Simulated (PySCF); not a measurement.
## Orbital picture of AtS⁺

B2PLYP at R = 2.340 Å; At cc-pVDZ-PP with ECP60, S cc-pV(D+d)Z; scalar-relativistic core potentials (PySCF 2.14). State: ³Σ⁻ (triplet), unpaired electrons π ↑↑. Only the outer orbitals are listed, counted within each symmetry, core potentials removing the inner ones.

| spin | orbital | occ. | ε (eV) | on At (%) | main shells (%) |
| --- | --- | --- | --- | --- | --- |
| α | 7σ | 1 | -32.39 | 59 | 57 At s, 38 S s |
| α | 8σ | 1 | -28.54 | 42 | 58 S s, 40 At s |
| α | 9σ | 1 | -18.53 | 43 | 53 S p, 39 At p |
| α | 4π | 1 | -18.05 | 24 | 76 S p, 23 At p |
| α | 4π | 1 | -18.05 | 24 | 76 S p, 23 At p |
| α | 5π | 1 | -15.08 | 76 | 76 At p, 23 S p |
| α | 5π | 1 | -15.08 | 76 | 76 At p, 23 S p |
| α | 10σ | 0 | -7.66 | 62 | 58 At p, 38 S p |
| α | 11σ | 0 | 2.27 | 74 | 26 At s, 25 At d, 23 At p |
| α | 12σ | 0 | 3.56 | 91 | 53 At s, 38 At p |
| β | 7σ | 1 | -31.27 | 74 | 71 At s, 22 S s |
| β | 8σ | 1 | -26.14 | 31 | 69 S s, 25 At s |
| β | 9σ | 1 | -17.86 | 43 | 50 S p, 39 At p |
| β | 4π | 1 | -15.57 | 70 | 69 At p, 29 S p |
| β | 4π | 1 | -15.57 | 70 | 69 At p, 29 S p |
| β | 5π | 0 | -9.64 | 32 | 68 S p, 30 At p |
| β | 5π | 0 | -9.64 | 32 | 68 S p, 30 At p |
| β | 10σ | 0 | -7.11 | 59 | 55 At p, 40 S p |

**Question.** Which are the highest filled and the lowest empty level, where do they sit, and how wide is the gap?

**Answer.** Highest filled α 5π at -15.08 eV (in %: 76 At p, 23 S p); lowest empty β 5π at -9.64 eV (in %: 68 S p, 30 At p); the gap at B2PLYP is 5.44 eV. Both belong to one degenerate shell, split only by its one-sided filling, so this is no excitation gap.

```json
{"bond order (Mayer)": "1.84", "⟨S²⟩": "2.012", "charge on At (Mulliken, basis-dependent)": "0.69", "charge on At (Löwdin, basis-dependent)": "0.70", "dipole moment (positive dipole points towards S; it is taken about the centre of mass and depends on that origin)": "1.83 D"}
```

Correlated steps freeze 9 core orbitals. Spin–orbit coupling is left out, which matters for elements this heavy, above all for dissociation energies. B2PLYP dipoles, levels and charges come from its SCF part alone. The state is the lowest determinant that a PBE0 search found; another state may lie lower at other levels.
